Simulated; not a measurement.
Method: frozen-core CCSD(T)/cc-pVTZ // CAM-B3LYP-D3(BJ)/def2-TZVP. The geometry is that of the parent before the electron was removed.

Input:
```yaml
crystal:
  periodic: [false, false, false]
  atoms:
    - { symbol: O, position_ang: [-1.536442, 0.12113, 0.529944] }
    - { symbol: C, position_ang: [-0.690448, -0.435151, -0.422078] }
    - { symbol: S, position_ang: [0.577692, 0.702324, -1.071461] }
    - { symbol: S, position_ang: [1.618475, 1.125323, 0.643364] }
    - { symbol: H, position_ang: [-1.009066, 0.367907, 1.299075] }
    - { symbol: H, position_ang: [-1.29325, -0.699044, -1.290812] }
    - { symbol: H, position_ang: [-0.183156, -1.32834, -0.050719] }
    - { symbol: H, position_ang: [2.490836, 0.102564, 0.625972] }
basis:
  gaussian: { orbitals: cc-pVTZ }
correlation:
  method: ccsd_t
total_charge: 1
magnetization:
  spin_polarized: true
  initial_magnetization: 1
```

Output:

```
Functional definition: HF
1063 factors; integrals over basis functions are off by at most 9.8e-4 eV
mean field evaluation 1: about -24753.3109 eV, gradient 3.4e1 eV
mean field evaluation 2: about -24753.3219 eV, gradient 3.4e1 eV
mean field evaluation 4: about -24758.6241 eV, gradient 3.6e0 eV
mean field evaluation 8: about -24758.9582 eV, gradient 4.8e-1 eV
mean field evaluation 16: about -24758.9872 eV, gradient 1.9e-6 eV
mean field evaluation 32: about -24758.7522 eV, gradient 1.9e0 eV
mean field evaluation 64: about -24758.5488 eV, gradient 2.8e-2 eV
mean field evaluation 96: about -24757.8718 eV, gradient 3.7e-3 eV
mean field evaluation 128: about -24753.4961 eV, gradient 5.0e-1 eV
mean field evaluation 160: about -24758.5487 eV, gradient 3.3e-2 eV
mean field evaluation 192: about -24756.8998 eV, gradient 2.5e0 eV
mean field evaluation 224: about -24758.4093 eV, gradient 2.2e-4 eV
mean field -24758.98720549 eV, -909.8759975576 hartree, gradient 2.0e-6 eV, S^2 0.768155; 7 other end points of the search recorded, 0 dependent functions left out
determinant -24758.98720549 eV, -909.8759975576 hartree, with singles and doubles -24780.21524143 eV, -910.6561134892 hartree
determinant -24758.54883473 eV, -909.8598877294 hartree, with singles and doubles -24779.85658531 eV, -910.6429331201 hartree
determinant -24758.40930159 eV, -909.8547599809 hartree, with singles and doubles -24780.01704992 eV, -910.6488300856 hartree
determinant -24757.87184774 eV, -909.8350089162 hartree, with singles and doubles -24779.30253076 eV, -910.6225719909 hartree
determinant -24757.86541845 eV, -909.8347726439 hartree, with singles and doubles -24779.52840441 eV, -910.6308726944 hartree
determinant -24758.98720549 eV, -909.8759975576 hartree, with singles and doubles -24780.07084772 eV, -910.6508071186 hartree
determinant -24758.54883473 eV, -909.8598877294 hartree, with singles and doubles -24779.65240763 eV, -910.6354297287 hartree
determinant -24758.40930159 eV, -909.8547599809 hartree, with singles and doubles -24779.98402843 eV, -910.6476165682 hartree
12 core orbitals not correlated
reference -24758.98720549 eV, -909.8759975576 hartree; 13, 12 occupied and 159, 160 virtual orbitals, 1063 factors
second order -19.80317374 eV of doubles, -0.00000000 eV of singles
cycle   1  -21.08364189 eV  change    3.4e-7 eV  update   5.7e-6
perturbative correction -0.94017499 eV, -0.0345507937 hartree
Total energy: -24781.01102238 eV, -910.6853578998 hartree
```

Cost: roughly 23 core-minutes.
